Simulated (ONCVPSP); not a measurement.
# What one change does to a pseudopotential (francium, ONCV)

ONCVPSP 4.0.1 input, shortened (lines: element, Z, core and valence counts, functional; n l f; lmax; l rc ep ncon nbas qcut; lloc lpopt rc5 dvloc0; l nproj debl; icmod fcfact rcfact), PBEsol, scalar-relativistic:

```
  Fr 87.00   13    4  -116133      upf
    1    0    2.00
    2    0    2.00
    2    1    6.00
    3    0    2.00
    3    1    6.00
    3    2   10.00
    4    0    2.00
    4    1    6.00
    4    2   10.00
    4    3   14.00
    5    0    2.00
    5    1    6.00
    5    2   10.00
    6    0    2.00
    6    1    6.00
    6    2    0.50
    7    0    0.50
    3
    0    2.75    0.00    4    7    5.80
    1    3.65    0.00    5   10    3.00
    2    4.00    0.00    4    7    2.00
    3    3.55    0.38    4    9    2.70
    4    5    2.20    2.00
    0    3    1.30
    1    2    1.50
    2    1    3.30
    3    2    0.50
    3    2.75    1.75
```

Change: p: rc 2.58.

Cutoffs: the cutoffs (Ha) at which the residual kinetic energy of the hardest occupied pseudo-wave falls to 1 and 0.1 mHa per electron; they do not see the model core or the augmentation charge, which bear on the density cutoff. Errors are all-electron minus pseudo energies relative to the spin-unpolarised reference configuration.

Task: Predict the effect on cutoff, ghosts and configuration errors.

Result: The potential gets harder (9.3 Ha and 11 Ha → 12 Ha and 46 Ha); the errors of the 4 common tests hardly move; neither file shows a bound ghost. A smaller radius makes the pseudo-wave follow the all-electron one further in, where it bends more sharply, so more plane waves are needed.

```tsv
quantity	base	changed
cutoff, loose	9.3 Ha	12 Ha
cutoff, tight	11 Ha	46 Ha
loose cutoff by channel	s 9.3 Ha, p 3.2 Ha, d 2.2 Ha	s 9.3 Ha, p 12 Ha, d 2.2 Ha
bound ghosts	none	none
GHOST(+) flags under 300 eV	s at 254.7 eV, s at 269.0 eV	s at 254.7 eV, s at 269.0 eV
error for 6s2 6p6 6d0 7s1, meV [ΔE -0.97 eV]	+0.7	+0.6
error for 6s2 6p6 6d0 7s0, meV [ΔE 3.00 eV]	-5.1	-5.3
error for 6s2 6p6 6d0 7s0.5, meV [ΔE 0.55 eV]	+0.6	+0.6
error for 6s2 6p6 6d1 7s0, meV [ΔE 0.95 eV]	-0.9	-1.0
s: phases at 2.80 bohr within 0.05 rad from the reference energy up to (Ha; the scan ends near 5)	4.7	4.7
d: phases at 4.05 bohr within 0.05 rad from the reference energy up to (Ha; the scan ends near 5)	0.8	0.8
f: phases at 3.59 bohr within 0.05 rad from the reference energy up to (Ha; the scan ends near 5)	2.4	2.4
rms error of d²Exc/dni dnj with the model core, mHa	1.21	1.17
```

Base: The cutoffs count occupied waves only; projector 1 of the f channel, the hardest unoccupied one, needs 27 Ha at the loose tolerance.

Timing: of two timed runs behind this, the shorter needed 7.6 s of wall time and the longer 7.9 s, on one thread (processor not recorded).
